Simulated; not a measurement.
Task: Coulomb parameter of the 4f shell of the thulium ion Tm2+ in the model configuration [Xe] 4f11.5 6p1.5, as a second difference U = [E(n + 0.25) + E(n - 0.25) - 2 E(n)] / (0.25)^2 with all orbitals relaxed. "Bare": the charge of the atom changes with n. "Screened": the 6p shell takes up the change at fixed total charge, which measures U(4f,4f) + U(6p,6p) - 2 U(4f,6p). Calculated with a radial shooting solver on a logarithmic mesh with Libxc functionals: scalar-relativistic Kohn-Sham, PBEsol, spin-unpolarised, spherical densities, point nucleus. Estimate both.

Result: U(bare) = 19.258 eV, U(screened by 6p) = 9.835 eV, against the Slater integral F0(4f,4f) = 34.641 eV with frozen orbitals.

Time and hardware: 5 timed runs behind this took 0.12 to 0.13 s of wall time each (median 0.13 s), on one thread (processor not recorded).
